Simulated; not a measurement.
Reaction (ligand exchange at the Si–C bond): `C[SiH2]CF` + H–F → `FC[SiH2]F` + CH₄

Calculated with an electronic-structure code (gas phase, PBE0-D4/def2-TZVP geometries, no zero-point term in ΔE). CBS: MP2 limit from def2 TZ/QZ plus the TZ coupled-cluster correction, frozen cores. This one scheme is used for every species. DFT in def2-TZVPP. HSE06 is defined as in plane-wave codes. Each species was taken in one conformer, which may not be the lowest.

```tsv
level	ΔE (kcal/mol)	difference from CCSD(T)/CBS
r2SCAN-D4	-33.1	-1.3
r2SCANh-D4	-32.9	-1.1
ωB97M-V	-32.6	-0.8
PBE-QIDH	-31.6	0.2
BLYP	-35.1	-3.3
HSE06	-31.0	0.8
CAM-B3LYP	-35.3	-3.5
CCSD(T)/def2-SVP	-31.5	0.3
HF/def2-TZVPP	-37.9	-6.1
MP2/def2-TZVPP	-32.0	-0.2
CCSD(T)/CBS	-31.8	0
```

Task: What do rigid-rotor, harmonic-oscillator terms from PBE0-D4/def2-TZVP frequencies (298.15 K, 1 bar) make of the CCSD(T)/CBS value? (Estimate.)

Result: the program gave: ΔZPE = +1.0 kcal/mol, ΔH = -31.1 kcal/mol, ΔS = -4 J/(mol·K), ΔG = -30.8 kcal/mol.

Largest T1 diagnostic among the species: 0.011.

Leaving LDA and LC-ωPBE aside and taking each functional with its dispersion term where it has one, the values, not all of them listed here, spread over 5.5 kcal/mol, from BHLYP-D4 to revPBE-D4. LDA lies +1.4 kcal/mol from PBE without D4. From BLYP to BHLYP (50 % exact exchange), in def2-TZVPP and without D4, ΔE moves by −0.8 kcal/mol. The D4 term adds +1.5 kcal/mol with B3LYP and +0.8 kcal/mol with PBE0; it sums over pairs of atoms, weighted by their polarisabilities, and B3LYP, whose exchange is more repulsive, gets the larger term.

B3LYP here is the variant with VWN-RPA as its local correlation; programs differ in this.

CCSD(T)/CBS has its own doubt, a few kJ/mol and more with outer-core shells, so smaller differences from it don't rank the levels.

Wall times of runs on species here (2 to 11 atoms): revPBE-D4/def2-TZVPP single point (4 runs), 0.15 to 2.7 s each; CCSD(T)/def2-SVP single point (4 runs), 0.15 to 5 s each; r2SCAN-D4/def2-TZVPP single point (4 runs), 0.5 to 7 s each; r2SCANh-D4/def2-TZVPP single point (4 runs), 0.45 to 7 s each; PBE0-D4/def2-TZVP relaxation (4 runs), 0.76 to 26 s each; PBE0-D4/def2-TZVP vibrational analysis (4 runs), 1.2 s to 3.1 min each. They ran on 2 threads of Arm Neoverse V1 (where recorded). Some hosts were shared with other jobs. The program was a development build.
